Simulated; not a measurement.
Values are calculated unless marked as measured or tabulated.
Ionisation ladder of protactinium, from Pa LXVII to Pa LXXXVIII. Each ion is in the ground configuration listed by NIST, and IE = E(next ion) - E(this ion). Code: a radial shooting solver on a logarithmic mesh with Libxc functionals. Model: scalar-relativistic Kohn-Sham, r2SCAN, spin-polarised, spherical densities, finite nucleus; open shells are filled with parallel spins first (spin-orbit coupling, left out, can overturn this in heavy ions); meta-GGA in the generalised Kohn-Sham scheme; Fermi nuclear charge, rms radius 5.6995 fm.

\begin{tabular}{lrrrrrrr}
species & configuration & IE, Delta-SCF (eV) & -e(HOMO) (eV) & HOMO & IE, NIST (eV) & kind & error (eV) \\ \hline
Pa LXVII & [Ar] 3d7 & 7760.4 & 7682.6 & 3d down & 7690 & theory & +70.4 \\
Pa LXVIII & [Ar] 3d6 & 7925.6 & 7847.9 & 3d down & 7870 & theory & +55.6 \\
Pa LXIX & [Ar] 3d5 & 8156.3 & 8075.1 & 3d up & 8040 & theory & +116.3 \\
Pa LXX & [Ar] 3d4 & 8328.5 & 8247.0 & 3d up & 8410 & theory & -81.5 \\
Pa LXXI & [Ar] 3d3 & 8501.3 & 8419.6 & 3d up & 8590 & theory & -88.7 \\
Pa LXXII & [Ar] 3d2 & 8674.5 & 8592.6 & 3d up & 8780 & theory & -105.5 \\
Pa LXXIII & [Ar] 3d1 & 8847.6 & 8765.9 & 3d up & 8960 & theory & -112.4 \\
Pa LXXIV & [Ar] & 9736.7 & 9667.1 & 3p & 9460 & theory & +276.7 \\
Pa LXXV & [Ne] 3s2 3p5 & 9888.4 & 9819.4 & 3p down & 9620 & theory & +268.4 \\
Pa LXXVI & [Ne] 3s2 3p4 & 10036.3 & 9969.6 & 3p down & 9790 & theory & +246.3 \\
Pa LXXVII & [Ne] 3s2 3p3 & 10248.9 & 10176.9 & 3p up & 9950 & theory & +298.9 \\
Pa LXXVIII & [Ne] 3s2 3p2 & 10403.5 & 10332.0 & 3p up & 11100 & theory & -696.5 \\
Pa LXXIX & [Ne] 3s2 3p1 & 10554.3 & 10485.0 & 3p up & 11290 & theory & -735.7 \\
Pa LXXX & [Ne] 3s2 & 11691.1 & 11635.8 & 3s & 11660 & theory & +31.1 \\
Pa LXXXI & [Ne] 3s1 & 11867.0 & 11810.9 & 3s up & 11840 & theory & +27.0 \\
Pa LXXXII & [Ne] & 25675 & 25481 & 2p & 24660 & theory & +1015.2 \\
Pa LXXXIII & [He] 2s2 2p5 & 26087 & 25895 & 2p down & 25080 & theory & +1006.8 \\
Pa LXXXIV & [He] 2s2 2p4 & 26487 & 26302 & 2p down & 25540 & theory & +946.5 \\
Pa LXXXV & [He] 2s2 2p3 & 27078 & 26875 & 2p up & 25970 & theory & +1107.9 \\
Pa LXXXVI & [He] 2s2 2p2 & 27500 & 27300 & 2p up & 30230 & theory & -2730.2 \\
Pa LXXXVII & [He] 2s2 2p1 & 27909 & 27717 & 2p up & 30800 & theory & -2890.5 \\
Pa LXXXVIII & [He] 2s2 & 31607 & 31466 & 2s & 31520 & theory & +86.6 \\
\end{tabular}

Reference values: NIST Atomic Spectra Database (exp. = measured, semi-emp. = semi-empirical, theory = theoretical value adopted there). The ionisation energy per charge of the ion left behind rises most, in proportion, at Pa LXXXII ([Ne]), from 146.51 to 313.11 eV. Open shells are spherical and high-spin; term and fine-structure splittings are not resolved. Spin-orbit splitting is averaged out at the scalar-relativistic level.

Run times: 23 timed runs behind this took 0.05 to 0.13 s of wall time each (median 0.1 s), on one thread (processor not recorded).
